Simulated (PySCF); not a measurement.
Input for PySCF:
```python
from pyscf import gto, scf, dft, solvent

mol = gto.M(
    atom='''
Ge   -0.03852749   -0.29826525    0.18887817
C     1.62964066    0.44535456   -0.57584762
N    -1.53410385    0.68169130   -0.12850713
H     0.04371239   -0.39594059    1.68437563
H    -0.34215919   -1.65352553   -0.38023861
H     1.55152035    0.53096011   -1.65733976
H     1.82907163    1.43552091   -0.17229564
H     2.48103368   -0.18787893   -0.34925976
H    -1.81343297    0.76616877   -1.09609878
H    -1.55598332    1.60521686    0.28139119
''',
    basis='6-31g*',
    verbose=4,
)

mf = dft.RKS(mol)
mf.xc = 'pbe'
mf = mf.PCM()
mf.with_solvent.method = 'C-PCM'
mf.with_solvent.eps = 46.826
mf.kernel()
mf.analyze()
```

Question: What nuclear repulsion energy does PySCF with PBE/6-31G*, C-PCM(dimethylsulfoxide) give?

Answer: 209.5639 Eh

Question: Predict the number of basis functions from PBE/6-31G*, C-PCM(dimethylsulfoxide).

Answer: 74

Question: Predict the dipole moment from PBE/6-31G*, C-PCM(dimethylsulfoxide).

Answer: 2.21 D

Question: Estimate the HOMO-LUMO gap that PBE/6-31G*, C-PCM(dimethylsulfoxide) returns for this input.

Answer: 5.82 eV

Question: Estimate the total energy that PBE/6-31G*, C-PCM(dimethylsulfoxide) returns for this input.

Answer: -2173.333014 Ha

Question: What is the computed HOMO energy (PBE/6-31G*, C-PCM(dimethylsulfoxide))?

Answer: -5.29 eV
